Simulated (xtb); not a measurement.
xtb input (GFN2-xTB):

```bash
xtb mol.xyz --gfn 2 --sp --chrg -1 --uhf 0
```
mol.xyz:
```
9

C     -1.46523764     0.04344987     0.04013748
C     -0.26350574    -0.33010884    -0.82828837
C      1.20378883    -0.08069761    -0.17504791
O      1.12284956     0.36612426     0.97614474
H     -1.42073719    -0.49320804     0.99222753
H     -1.43221667     1.10697227     0.29437767
H     -2.43248839    -0.16760452    -0.43274858
H     -0.26435466     0.22290252    -1.77811960
H     -0.28327234    -1.39391692    -1.10570224
```

End of the output:

```
         :::::::::::::::::::::::::::::::::::::::::::::::::::::
         ::                     SUMMARY                     ::
         :::::::::::::::::::::::::::::::::::::::::::::::::::::
         :: total energy             -13.118142300008 Eh    ::
         :: gradient norm              0.048712501066 Eh/a0 ::
         :: HOMO-LUMO gap              2.596694823777 eV    ::
         ::.................................................::
         :: SCC energy               -13.248222897050 Eh    ::
         :: -> isotropic ES            0.165071870309 Eh    ::
         :: -> anisotropic ES          0.006640911931 Eh    ::
         :: -> anisotropic XC          0.003504995024 Eh    ::
         :: -> dispersion             -0.004598228062 Eh    ::
         :: repulsion energy           0.130080597042 Eh    ::
         :: add. restraining           0.000000000000 Eh    ::
         :: total charge              -1.000000000000 e     ::
         :::::::::::::::::::::::::::::::::::::::::::::::::::::

           -------------------------------------------------
          |                Property Printout                |
           -------------------------------------------------

    * Orbital Energies and Occupations

         #    Occupation            Energy/Eh            Energy/eV
      -------------------------------------------------------------
         1        2.0000           -0.4127614             -11.2318
         2        2.0000           -0.4049583             -11.0195
         3        2.0000           -0.3652651              -9.9394
         4        2.0000           -0.3085813              -8.3969
         5        2.0000           -0.3057407              -8.3196
         6        2.0000           -0.2897084              -7.8834
         7        2.0000           -0.2629975              -7.1565
         8        2.0000           -0.2467150              -6.7135
         9        2.0000           -0.2226662              -6.0591
        10        2.0000           -0.1993395              -5.4243
        11        2.0000           -0.1621547              -4.4125
        12        2.0000           -0.0437456              -1.1904 (HOMO)
        13                          0.0516812               1.4063 (LUMO)
Note: The following floating-point exceptions are signalling: IEEE_DENORMAL
normal termination of xtb
        14                          0.2768597               7.5337
        15                          0.3331915               9.0666
        16                          0.3343107               9.0971
        17                          0.3499617               9.5229
        18                          0.3856001              10.4927
        19                          0.4287590              11.6671
        20                          0.4503156              12.2537
        21                          0.7757704              21.1098
      -------------------------------------------------------------
                  HL-Gap            0.0954268 Eh            2.5967 eV
             Fermi-level            0.0039678 Eh            0.1080 eV

     #   Z          covCN         q      C6AA      α(0)
     1   6 C        3.747    -0.053    21.598     6.629
     2   6 C        3.780    -0.065    21.769     6.647
     3   6 C        1.813    -0.151    35.485     9.625
     4   8 O        0.856    -0.562    25.201     6.730
     5   1 H        0.924    -0.001     3.068     2.739
     6   1 H        0.924    -0.004     3.130     2.767
     7   1 H        0.924    -0.051     4.105     3.169
     8   1 H        0.923    -0.057     4.271     3.232
     9   1 H        0.923    -0.057     4.256     3.226

 Mol. C6AA /au·bohr⁶  :        892.963112
 Mol. C8AA /au·bohr⁸  :      19028.685910
 Mol. α(0) /au        :         44.764135

Wiberg/Mayer (AO) data.
largest (>0.10) Wiberg bond orders for each atom

 ---------------------------------------------------------------------------
     #   Z sym  total        # sym  WBO       # sym  WBO       # sym  WBO
 ---------------------------------------------------------------------------
     1   6 C    3.987 --     2 C    1.005     6 H    0.989     5 H    0.988
                             7 H    0.982
     2   6 C    3.898 --     1 C    1.005     8 H    0.974     9 H    0.973
                             3 C    0.878
     3   6 C    2.767 --     4 O    1.845     2 C    0.878
     4   8 O    1.935 --     3 C    1.845
     5   1 H    1.000 --     1 C    0.988
     6   1 H    1.000 --     1 C    0.989
     7   1 H    0.997 --     1 C    0.982
     8   1 H    0.997 --     2 C    0.974
     9   1 H    0.997 --     2 C    0.973
 ---------------------------------------------------------------------------

Topologies differ in total number of bonds
Writing topology from bond orders to xtbtopo.mol

molecular dipole:
                 x           y           z       tot (Debye)
 q only:       -1.053      -0.197      -0.541
   full:       -1.736      -0.155      -0.445       4.573
molecular quadrupole (traceless):
                xx          xy          yy          xz          yz          zz
 q only:       -2.997      -1.350       3.218      -3.698      -1.554      -0.221
  q+dip:       -4.645      -0.823       4.364      -2.395      -1.854       0.281
   full:       -5.056      -0.768       5.050      -2.264      -2.289       0.006

           -------------------------------------------------
          | TOTAL ENERGY              -13.118142300008 Eh   |
          | GRADIENT NORM               0.048712501066 Eh/α |
          | HOMO-LUMO GAP               2.596694823777 eV   |
           -------------------------------------------------

------------------------------------------------------------------------
------------------------------------------------------------------------
 total:
 SCF:
```
